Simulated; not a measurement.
Results of a calculation; reference values are marked as such.
The nuclear charge of neutral livermorium is varied continuously with 116 electrons held in [Rn] 5f14 6d10 7s2 7p4 (a fixed model configuration). Level of theory: scalar-relativistic Kohn-Sham, PBE, spin-unpolarised, spherical densities, finite nucleus; Fermi nuclear charge, rms radius 6.12 fm (estimated from 0.836 A^(1/3) + 0.57 fm) (a radial shooting solver on a logarithmic mesh with Libxc functionals). By the Hellmann-Feynman theorem dE/dZ = E(electron-nucleus)/Z, the electronic potential at the nucleus (averaged over a nucleus of fixed radius). The scalar-relativistic energy here is not variational (the density holds large components alone), so the two differ by a part that grows with Z.

Z       E (hartree)  E(electron-nucleus)/Z (hartree)  HOMO  e(HOMO) (eV)  <r> HOMO (bohr)
115.75  -51338.1034                         -1198.88    7p        -3.439            3.174
116     -51645.1738                         -1204.63    7p        -5.201            3.045
116.25  -51953.7494                         -1210.41    7p        -7.089            2.936
116.5   -52263.8397                         -1216.23    7p        -9.089            2.841
116.75  -52575.4540                         -1222.09    7p       -11.192            2.758
117     -52888.6022                         -1227.98    7p       -13.390            2.683

The central difference of E at Z = 116 is -1231.292 hartree, to compare with the third column; the second derivative is -24.1 hartree.

Time and hardware: 6 timed runs behind this took 0.15 to 0.2 s of wall time each (median 0.17 s), on one thread (processor not recorded).
